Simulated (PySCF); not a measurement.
## Zero-point energy and free energy from harmonic frequencies

System: N2 (SMILES N#N), singlet, at the geometry optimised at the base level. Level: HF/def2-SVP, frequencies (PySCF). Sums are taken with unrounded values, so a last digit can differ.

Electronic energy -108.854222 Eh; harmonic frequencies (cm⁻¹, unscaled): 2792. At 298.15 K and 1 atm the ideal-gas enthalpy is -108.844557 Eh and the entropy 45.67 cal/(mol K).

### Question
Work out the zero-point energy, the thermal part of the enthalpy and the Gibbs energy.

### Answer
The frequencies add up to 2792 cm⁻¹; half of that over 219474.6 cm⁻¹/Eh is 0.00636 Eh = 3.99 kcal/mol (the program: 3.99). H - E - ZPE = 2.07 kcal/mol comes from translation, rotation, pV and thermally filled vibrations (RT = 0.592 kcal/mol). TS = 298.15 × 45.67/1000 = 13.62 kcal/mol = 0.02170 Eh, so G = H - TS = -108.86626 Eh.
